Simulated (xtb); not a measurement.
xtb input:

```bash
xtb mol.xyz --gfn 2 --ohess tight --chrg 0 --uhf 1
```
mol.xyz:
```
17

C      2.77513355    -0.13792189    -0.08493115
C      1.47284259     0.28110566    -0.81536884
C      0.61856184     1.15185785     0.08930847
C     -0.58600893     0.82381655     0.60508310
C     -1.26334875    -0.50768946     0.45895194
C     -2.50906903    -0.44530031    -0.41231305
H      2.53718223    -0.76618584     0.73639076
H      3.38580878    -0.76832307    -0.82145382
H      3.35501663     0.69602413     0.22505333
H      0.95334742    -0.62675625    -1.22440757
H      1.02697153     2.12465876     0.24448311
H     -1.03721662     1.56757444     1.21554408
H     -1.52307983    -0.85587348     1.47437186
H     -0.58719666    -1.32824178     0.04579835
H     -3.20794572     0.34288995     0.05170119
H     -2.26619568    -0.10815919    -1.41343080
H     -3.06685979    -1.39972697    -0.47353149
```

### Question
What final total energy does it print?

### Answer
-18.37587 Eh (GFN2-xTB), for the optimised C6H11 doublet radical. The Hessian there has one small imaginary frequency (14i cm⁻¹), so the structure is not a confirmed minimum.
